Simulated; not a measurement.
An input meant for B2Cl2⁺ (charge 1, doublet).

```yaml
crystal:
  periodic: [false, false, false]
  atoms:
    - {symbol: B, position_ang: [-0.301317, -0.369373, -0.039227]}
    - {symbol: B, position_ang: [0.303227, 0.429779, 0.032136]}
    - {symbol: Cl, position_ang: [-0.826221, -1.400125, -0.100495]}
    - {symbol: Cl, position_ang: [0.962021, 1.201099, 0.118980]}
basis:
  gaussian: {orbitals: cc-pVTZ, fitting: {mean_field: def2-universal-jkfit}}
total_charge: 1
magnetization: {spin_polarized: true, initial_magnetization: 1}
hamiltonian: {xc: {name: BHLYP}, dispersion: d4}
scf: {omitted_lower_state_checks: [starts]}
output: {forces: true}
```

```sh
$ dft run in.yaml --threads 2 --pin off --events-out ev --progress --plain --max-ram 4352MiB
```

Shortened log:

```
Functional definition: BHLYP
406 factors; integrals over basis functions are off by at most 2.9e-1 eV
mean field evaluation 1: about -26325.9477 eV, gradient 7.1e1 eV
mean field evaluation 2: about -26319.7450 eV, gradient 7.5e1 eV
mean field evaluation 4: about -26345.7980 eV, gradient 1.5e0 eV
mean field evaluation 8: about -26345.8073 eV, gradient 2.7e-2 eV
mean field evaluation 16: about -26345.8073 eV, gradient 3.1e-4 eV
mean field -26345.80728204 eV, -968.1905597856 hartree, gradient 7.7e-6 eV, S^2 0.756585; 0 other end points of the search recorded, 0 dependent functions left out
reference -26345.80741095 eV, -968.1905645229 hartree; 22, 21 occupied and 106, 107 virtual orbitals, 406 factors
Total energy: -26345.94457504 eV, -968.1956052102 hartree
Atom 0 at    -0.301317    -0.369373    -0.039227 Å, force    -7.226556     7.300271    -0.943105 eV/Å
Atom 1 at     0.303227     0.429779     0.032136 Å, force   -45.460620   -46.944322    -6.414167 eV/Å
Atom 2 at    -0.826221    -1.400125    -0.100495 Å, force   -29.088273   -56.130532    -3.387879 eV/Å
Atom 3 at     0.962021     1.201099     0.118980 Å, force    81.775449    95.774583    10.745151 eV/Å
Dipole moment:     0.067190     0.072674     0.009058 e Å
Checks for a lower state left out: starts
```

Problem. What is wrong with this run?

Solution. The geometry is squeezed to about two thirds of its size. The calculation finished and met its thresholds. The result belongs to that input, not to the species as meant.

Cost: the run behind this (4 atoms in its input) needed 2.5 s (wall time) on 2 threads of AMD EPYC 9R45. The host was shared, so the time is rough. The program was a development build.
